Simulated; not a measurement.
Gas-phase electronic energies from the program, PBE0-D4/def2-TZVP geometries. CCSD(T)/CBS adds triple-zeta CCSD(T) − MP2 to the extrapolated MP2 energy (def2 sets, frozen cores). Functionals use def2-TZVPP. B3LYP here is the variant with VWN-RPA as its local correlation; programs differ in this. For Ga outer-core shells are correlated without core-valence functions, which leaves a few kJ/mol of doubt a bond. Scalar relativity is left out up to krypton. One conformer a species, not always the lowest. Close contacts that the SMILES don't draw, and that count in the energies: Ga···O 2.21 Å in `OC[CH2][GaH2]`.

`OC[CH2][GaH2]` + CH₃NH₂ → `C[NH][GaH2]` + `CCO`  (ligand exchange at a Ga–C bond)

`OC[CH2][GaH2]`:

Z-matrix (Å, degrees):
```
C
C 1 1.510
O 1 1.461 2 104.3
H 1 1.094 2 115.4 3 -118.1
H 1 1.093 2 111.4 3 117.0
Ga 2 2.013 1 94.7 3 -21.9
H 2 1.090 1 112.3 3 -142.0
H 2 1.090 1 112.3 3 94.8
H 3 0.961 1 111.7 2 153.0
H 6 1.571 2 121.6 1 111.7
H 6 1.579 2 117.5 1 -78.0
```

CH₃NH₂:

Cartesian coordinates in Å:
```
C 0.507 -0.253 0.036
N -0.851 0.229 0.218
H 1.030 0.134 -0.850
H 0.498 -1.344 -0.034
H 1.104 0.004 0.914
H -1.425 -0.009 -0.580
H -0.864 1.238 0.296
```

`C[NH][GaH2]`:

Z-matrix (Å, degrees):
```
C
N 1 1.443
H 1 1.097 2 112.4
H 1 1.093 2 109.8 3 119.3
H 1 1.097 2 112.4 3 -121.5
Ga 2 1.815 1 127.7 3 -119.3
H 2 1.008 1 113.1 3 60.7
H 6 1.561 2 116.6 1 -180.0
H 6 1.562 2 116.0 1 -0.0
```

`CCO`:

Cartesian coordinates in Å:
```
C 0.699 0.506 -0.298
C -0.626 -0.208 -0.141
O -0.564 -1.286 0.771
H 0.627 1.299 -1.046
H 1.478 -0.194 -0.609
H 1.012 0.967 0.644
H -0.933 -0.648 -1.093
H -1.408 0.506 0.151
H -0.285 -0.942 1.623
```

| level | ΔE (kJ/mol) |
| --- | --- |
| B3LYP-D4 | -51.4 |
| CAM-B3LYP-D4 | -50.4 |
| B2PLYP | -51.5 |
| revPBE | -52.6 |
| PBE0 | -45.6 |
| B3LYP | -55.3 |
| HF/def2-TZVPP | -53.7 |
| CCSD/CBS(def2) | -45.7 |

What does CCSD(T)/CBS give? (Best estimate.)

Computed: -44.8 kJ/mol. The listed levels differ from it by -6.6, -5.6, -6.7, -7.8, -0.8, -10.5, -8.9, -0.9 kJ/mol.

Largest T1 diagnostic among the species: 0.015.

In def2-TZVPP, CCSD(T) changes the Hartree–Fock value by +10.8 kJ/mol (the triples alone add +0.9 kJ/mol) and MP2 changes it by +10.6 kJ/mol. Leaving LDA and LC-ωPBE aside and taking each functional with its dispersion term where it has one, the values, not all of them listed here, spread over 14.3 kJ/mol, from BLYP-D4 to ωB97M-V. LDA lies +5.5 kJ/mol from PBE without D4.

CCSD(T)/CBS has its own doubt, a few kJ/mol and more with outer-core shells, so smaller differences from it don't rank the levels.

Wall times of runs on species here (7 to 11 atoms): BLYP-D4/def2-TZVPP single point (4 runs), 0.9 to 1.6 s each; PBE0-D4/def2-TZVPP single point (4 runs), 1.1 to 2.2 s each; B3LYP-D4/def2-TZVPP single point (4 runs), 1.5 to 3 s each; B97M-V/def2-TZVPP single point (4 runs), 3.6 to 6.5 s each; PBE0-D4/def2-TZVP relaxation (4 runs), 4.4 to 27 s each; PBE0-D4/def2-TZVP vibrational analysis (4 runs), 25 s to 1.8 min each. They ran on 2 to 4 threads of Arm Neoverse V1 or Intel Xeon Platinum 8488C (where recorded). Some hosts were shared, so the times are rough. The program was a development build.
